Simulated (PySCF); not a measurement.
Si(Br)2(OH)2 (Br2H2O2Si), SMILES O[Si](O)(Br)Br. Heavy atoms are numbered as in [OH:1][Si:2]([OH:3])([Br:4])[Br:5]. Hydrogens are named by the atom that carries them.

The structure is a stationary point at B3LYP-D3(BJ)/def2-SVP. Other conformers were not sampled.

Computed with PBE0/def2-TZVP (PySCF).

ESP charges are fitted to the potential on shells at 1.4 to 2.0 van der Waals radii. Atomic charges (e), one atom of each kind:

```tsv
atom	Löwdin	meta-Löwdin	Mulliken	IAO	ESP fit
O1 (OH)	-0.10	-0.74	-0.48	-0.79	-0.52
Si2	-0.62	1.24	0.67	1.31	0.23
Br4	0.22	-0.25	-0.19	-0.25	-0.04
H on O1	0.19	0.37	0.34	0.39	0.45
```

Task: Give the Mayer and Wiberg (Löwdin basis) orders of the bonds. (An estimate is asked for; the answer gives what the named calculation found.)

Result: 
```tsv
bond	Mayer	Wiberg
O1–Si2	1.27	1.70
Si2–O3	1.27	1.70
Si2–Br4	1.16	1.74
Si2–Br5	1.16	1.74
```
